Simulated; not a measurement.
Nd III, 58 electrons, occupied as [Kr] 4d10 4f4 5p6 5f2 (not the ground configuration). Calculated with a radial shooting solver on a logarithmic mesh with Libxc functionals: scalar-relativistic Kohn-Sham, PBEsol, spin-unpolarised, spherical densities, finite nucleus; Fermi nuclear charge, rms radius 4.9123 fm.

Normalised radial functions P(r) = r R(r), r in bohr:

```
   r/bohr * 4s (the largest magnitude, 1.51, reaches the edge; | marks zero)
 0.003979                             |    *
 0.005436                             |    *
 0.007426                             |     *
  0.01015                             |      *
  0.01386                             |     *
  0.01894                             |    *
  0.02608                             |*
  0.03562                          *  |
  0.04867                     *       |
  0.06649                  *          |
  0.09083                      *      |
   0.1241                             |  *
   0.1695                             |            *
   0.2316                             |             *
   0.3164                            *|
   0.4323         *                   |
   0.5905  *                          |
   0.8068           *                 |
    1.102                      *      |
    1.506                            *|
    2.057                             *
     2.81                             *
    3.839                             *
    5.245                             *
    7.165                             *
    9.789                             *
    13.37                             *
```

4s: eigenvalue -332.00 eV, 3 radial nodes at r = 0.0290, 0.116, 0.314 bohr, <r> = 0.608 bohr, 90 % of the charge inside 0.873 bohr.

The run behind this took 0.21 s on one thread of Intel Xeon Platinum 8259CL. The host was shared with other jobs.
